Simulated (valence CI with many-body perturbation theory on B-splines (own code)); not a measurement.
## Cn105+: electric-dipole lines

Method: valence CI with perturbative core correlation (CI+MBPT): five valence electrons over a frozen Dirac-Fock core [He], radial functions for each j: 11 s, 11 p, 10 d, 8 f, 5 g, 2 h, with the one-electron correlation potential Σ1 (screened to all orders), the two-electron term Σ2, the three-electron term Σ3, Breit, model QED; selected single and double excitations, second order for the rest, scaled by the run's own slope (own B-spline code, finite nucleus).

The last digits are not significant, and no measured levels were compared; by estimate large intervals hold to a few tenths of a per cent, small ones and those within an open d or f shell to about a per cent. Among the levels kept, up to 5000 cm⁻¹ of a level comes from second order outside the variational space, and about a tenth of that is noise between levels of different J, which matters for small intervals. The start configuration was taken from a lighter ion of the sequence.

Lines 201 to 250 of 600 in falling wavelength, among levels below 37356 eV, chosen from the strongest by gf and those to the six lowest levels. Wavelengths and rates use the calculated energies. Electric multipoles are in the length gauge with retardation, E1 and E2 with the static RPA response of the core. Weak lines are less certain than strong ones. Lines between different terms over intervals too small for the method are left out, as are lines whose strength nearly cancels.

Levels are named by their leading jj configuration (3d3/2^4 stands for four electrons in 3d with j = 3/2), which in mixed levels can hold well under half, so a name can repeat and another be missing. Letters in brackets count levels of one name in rising energy.

| λ vac (nm) | Upper | Lower | A (s⁻¹) | S (a.u.) with core polarisation | S without |
| --- | --- | --- | --- | --- | --- |
| 0.3675 | (2s^2 2p1/2 2p3/2 3d3/2) J=1/2 [b] | (2s^2 2p1/2 2p3/2 3p1/2) J=3/2 [b] | 4.01e+13 | 1.96e-03 | 1.96e-03 |
| 0.3667 | (2s^2 2p1/2^2 5d5/2) J=5/2 | (2s^2 2p1/2^2 4f7/2) J=7/2 | 8.64e+12 | 1.26e-03 | 1.26e-03 |
| 0.3657 | (2s^2 2p1/2^2 5d5/2) J=5/2 | (2s 2p1/2^2 2p3/2 3s) J=3/2 [b] | 7.61e+11 | 1.10e-04 | 1.10e-04 |
| 0.3650 | (2s^2 2p1/2 2p3/2 3d3/2) J=5/2 [b] | (2s^2 2p1/2^2 4p3/2) J=3/2 | 1.74e+13 | 2.50e-03 | 2.50e-03 |
| 0.3643 | (2s^2 2p1/2 2p3/2 3d3/2) J=3/2 [b] | (2s^2 2p1/2^2 4p3/2) J=3/2 | 2.17e+13 | 2.07e-03 | 2.07e-03 |
| 0.3621 | (2s^2 2p1/2 2p3/2 3d3/2) J=1/2 [b] | (2s^2 2p1/2^2 4p3/2) J=3/2 | 2.51e+13 | 1.18e-03 | 1.18e-03 |
| 0.3621 | (2s 2p1/2^2 2p3/2 3p3/2) J=3/2 [a] | (2s 2p1/2^2 2p3/2 3s) J=3/2 [a] | 1.08e+14 | 1.01e-02 | 1.01e-02 |
| 0.3614 | (2s 2p1/2^2 2p3/2 3d3/2) J=5/2 [a] | (2s 2p1/2^2 2p3/2 3p1/2) J=3/2 [a] | 4.96e+13 | 6.93e-03 | 6.93e-03 |
| 0.3609 | (2s 2p1/2^2 2p3/2 3p3/2) J=5/2 [b] | (2s 2p1/2^2 2p3/2 3s) J=3/2 [b] | 1.27e+14 | 1.77e-02 | 1.77e-02 |
| 0.3608 | (2s^2 2p1/2^2 3d3/2) J=3/2 | (2s^2 2p1/2^2 3p1/2) J=1/2 | 1.06e+14 | 9.87e-03 | 9.87e-03 |
| 0.3605 | (2s 2p1/2^2 2p3/2 3d3/2) J=5/2 [a] | (2s 2p1/2^2 2p3/2 3p1/2) J=5/2 | 5.69e+13 | 7.89e-03 | 7.89e-03 |
| 0.3604 | (2s 2p1/2^2 2p3/2 3d3/2) J=3/2 [b] | (2s 2p1/2^2 2p3/2 3p1/2) J=3/2 [b] | 4.68e+13 | 4.32e-03 | 4.32e-03 |
| 0.3604 | (2s 2p1/2^2 2p3/2 3d3/2) J=3/2 [b] | (2s 2p1/2^2 2p3/2 3p1/2) J=1/2 | 5.93e+13 | 5.48e-03 | 5.48e-03 |
| 0.3601 | (2s^2 2p1/2 2p3/2 3p3/2) J=1/2 [a] | (2s^2 2p1/2 2p3/2 3s) J=3/2 [b] | 3.73e+13 | 1.72e-03 | 1.72e-03 |
| 0.3600 | (2s 2p1/2^2 2p3/2 3d3/2) J=3/2 [a] | (2s 2p1/2^2 2p3/2 3p1/2) J=3/2 [a] | 8.55e+13 | 7.87e-03 | 7.87e-03 |
| 0.3599 | (2s^2 2p1/2 2p3/2 3p3/2) J=3/2 [a] | (2s^2 2p1/2 2p3/2 3s) J=3/2 [b] | 8.93e+13 | 8.22e-03 | 8.22e-03 |
| 0.3599 | (2s 2p1/2^2 2p3/2 3d3/2) J=5/2 [b] | (2s 2p1/2^2 2p3/2 3p1/2) J=3/2 [b] | 1.07e+14 | 1.48e-02 | 1.48e-02 |
| 0.3596 | (2s 2p1/2^2 2p3/2 3d3/2) J=7/2 | (2s 2p1/2^2 2p3/2 3p1/2) J=5/2 | 1.05e+14 | 1.94e-02 | 1.94e-02 |
| 0.3593 | (2s^2 2p1/2 2p3/2 3p3/2) J=1/2 [a] | (2s^2 2p1/2 2p3/2 3s) J=1/2 | 8.81e+13 | 4.03e-03 | 4.03e-03 |
| 0.3591 | (2s^2 2p1/2 2p3/2 3p3/2) J=3/2 [a] | (2s^2 2p1/2 2p3/2 3s) J=1/2 | 2.78e+13 | 2.55e-03 | 2.55e-03 |
| 0.3591 | (2s^2 2p1/2 2p3/2 3d3/2) J=5/2 [a] | (2s^2 2p1/2 2p3/2 3p1/2) J=5/2 | 2.98e+13 | 4.09e-03 | 4.09e-03 |
| 0.3591 | (2s 2p1/2^2 2p3/2 3d3/2) J=3/2 [a] | (2s 2p1/2^2 2p3/2 3p1/2) J=5/2 | 2.21e+13 | 2.02e-03 | 2.02e-03 |
| 0.3588 | (2s 2p1/2^2 2p3/2 3p3/2) J=5/2 [a] | (2s 2p1/2^2 2p3/2 3s) J=3/2 [a] | 5.75e+13 | 7.86e-03 | 7.87e-03 |
| 0.3588 | (2s^2 2p1/2 2p3/2 3p3/2) J=5/2 [a] | (2s^2 2p1/2 2p3/2 3s) J=5/2 | 6.70e+12 | 9.17e-04 | 9.17e-04 |
| 0.3587 | (2s^2 2p1/2 2p3/2 3d3/2) J=5/2 [a] | (2s^2 2p1/2 2p3/2 3p1/2) J=3/2 [a] | 7.73e+13 | 1.06e-02 | 1.06e-02 |
| 0.3586 | (2s^2 2p1/2^2 5g7/2) J=7/2 | (2s^2 2p1/2^2 4f7/2) J=7/2 | 1.87e+13 | 3.41e-03 | 3.41e-03 |
| 0.3583 | (2s^2 2p1/2 2p3/2 3p3/2) J=7/2 | (2s^2 2p1/2 2p3/2 3s) J=5/2 | 1.47e+14 | 2.68e-02 | 2.68e-02 |
| 0.3583 | (2s 2p1/2^2 2p3/2 3d3/2) J=1/2 [a] | (2s 2p1/2^2 2p3/2 3p1/2) J=3/2 [a] | 1.09e+14 | 4.97e-03 | 4.97e-03 |
| 0.3582 | (2s^2 2p1/2 2p3/2 3p3/2) J=3/2 [a] | (2s^2 2p1/2 2p3/2 3s) J=5/2 | 1.97e+13 | 1.78e-03 | 1.78e-03 |
| 0.3581 | (2s^2 2p1/2 2p3/2 3d3/2) J=3/2 [a] | (2s^2 2p1/2 2p3/2 3p1/2) J=3/2 [a] | 3.64e+13 | 3.30e-03 | 3.30e-03 |
| 0.3581 | (2s 2p1/2^2 2p3/2 3d3/2) J=1/2 [b] | (2s 2p1/2^2 2p3/2 3p1/2) J=3/2 [b] | 1.21e+13 | 5.50e-04 | 5.50e-04 |
| 0.3580 | (2s 2p1/2^2 2p3/2 3d3/2) J=1/2 [b] | (2s 2p1/2^2 2p3/2 3p1/2) J=1/2 | 9.62e+13 | 4.36e-03 | 4.36e-03 |
| 0.3580 | (2s^2 2p1/2 2p3/2 3d3/2) J=3/2 [a] | (2s^2 2p1/2 2p3/2 3p1/2) J=1/2 | 6.03e+13 | 5.46e-03 | 5.46e-03 |
| 0.3579 | (2s 2p1/2^2 2p3/2 3p3/2) J=7/2 | (2s 2p1/2^2 2p3/2 3s) J=5/2 | 1.48e+14 | 2.67e-02 | 2.67e-02 |
| 0.3579 | (2s^2 2p1/2 2p3/2 3p3/2) J=5/2 [a] | (2s^2 2p1/2 2p3/2 3s) J=3/2 [a] | 1.42e+14 | 1.93e-02 | 1.93e-02 |
| 0.3578 | (2s^2 2p1/2 2p3/2 3d3/2) J=7/2 | (2s^2 2p1/2 2p3/2 3p1/2) J=5/2 | 1.08e+14 | 1.96e-02 | 1.96e-02 |
| 0.3574 | (2s^2 2p1/2 2p3/2 3p3/2) J=1/2 [a] | (2s^2 2p1/2 2p3/2 3s) J=3/2 [a] | 2.12e+13 | 9.57e-04 | 9.57e-04 |
| 0.3574 | (2s 2p1/2^2 2p3/2 3p3/2) J=3/2 [b] | (2s 2p1/2^2 2p3/2 3s) J=3/2 [b] | 6.51e+13 | 5.86e-03 | 5.86e-03 |
| 0.3574 | (2s 2p1/2^2 2p3/2 3p3/2) J=1/2 [a] | (2s 2p1/2^2 2p3/2 3s) J=3/2 [a] | 1.14e+14 | 5.15e-03 | 5.15e-03 |
| 0.3573 | (2s^2 2p1/2 2p3/2 3p3/2) J=3/2 [a] | (2s^2 2p1/2 2p3/2 3s) J=3/2 [a] | 9.13e+12 | 8.22e-04 | 8.22e-04 |
| 0.3566 | (2s 2p1/2^2 2p3/2 3p3/2) J=1/2 [b] | (2s 2p1/2^2 2p3/2 3s) J=3/2 [b] | 7.18e+12 | 3.22e-04 | 3.22e-04 |
| 0.3563 | (2s^2 2p1/2 2p3/2 3d3/2) J=1/2 [a] | (2s^2 2p1/2 2p3/2 3p1/2) J=3/2 [a] | 6.17e+12 | 2.76e-04 | 2.76e-04 |
| 0.3563 | (2s^2 2p1/2^2 5f7/2) J=7/2 | (2s 2p1/2^2 2p3/2 3p1/2) J=5/2 | 1.84e+12 | 3.29e-04 | 3.29e-04 |
| 0.3562 | (2s^2 2p1/2 2p3/2 3d3/2) J=1/2 [a] | (2s^2 2p1/2 2p3/2 3p1/2) J=1/2 | 9.73e+13 | 4.34e-03 | 4.34e-03 |
| 0.3562 | (2s^2 2p1/2^2 3p3/2) J=3/2 | (2s^2 2p1/2^2 3s) J=1/2 | 1.51e+14 | 1.35e-02 | 1.35e-02 |
| 0.3558 | (2s^2 2p1/2 2p3/2 3d3/2) J=5/2 [b] | (2s^2 2p1/2 2p3/2 3p1/2) J=5/2 | 2.85e+13 | 3.80e-03 | 3.80e-03 |
| 0.3554 | (2s 2p1/2^2 2p3/2 3p3/2) J=3/2 [a] | (2s 2p1/2^2 2p3/2 3s) J=5/2 | 2.99e+13 | 2.65e-03 | 2.65e-03 |
| 0.3554 | (2s^2 2p1/2 2p3/2 3d3/2) J=5/2 [b] | (2s^2 2p1/2 2p3/2 3p1/2) J=3/2 [a] | 1.20e+13 | 1.60e-03 | 1.60e-03 |
| 0.3552 | (2s^2 2p1/2 2p3/2 3d3/2) J=3/2 [b] | (2s^2 2p1/2 2p3/2 3p1/2) J=5/2 | 2.28e+13 | 2.02e-03 | 2.02e-03 |
| 0.3548 | (2s^2 2p1/2 2p3/2 3d3/2) J=3/2 [b] | (2s^2 2p1/2 2p3/2 3p1/2) J=3/2 [a] | 2.45e+13 | 2.16e-03 | 2.16e-03 |

Time and hardware: the run behind this needed 44 s on one thread of AMD EPYC 9R45 (Zen 5). The host was shared, so the time is rough.
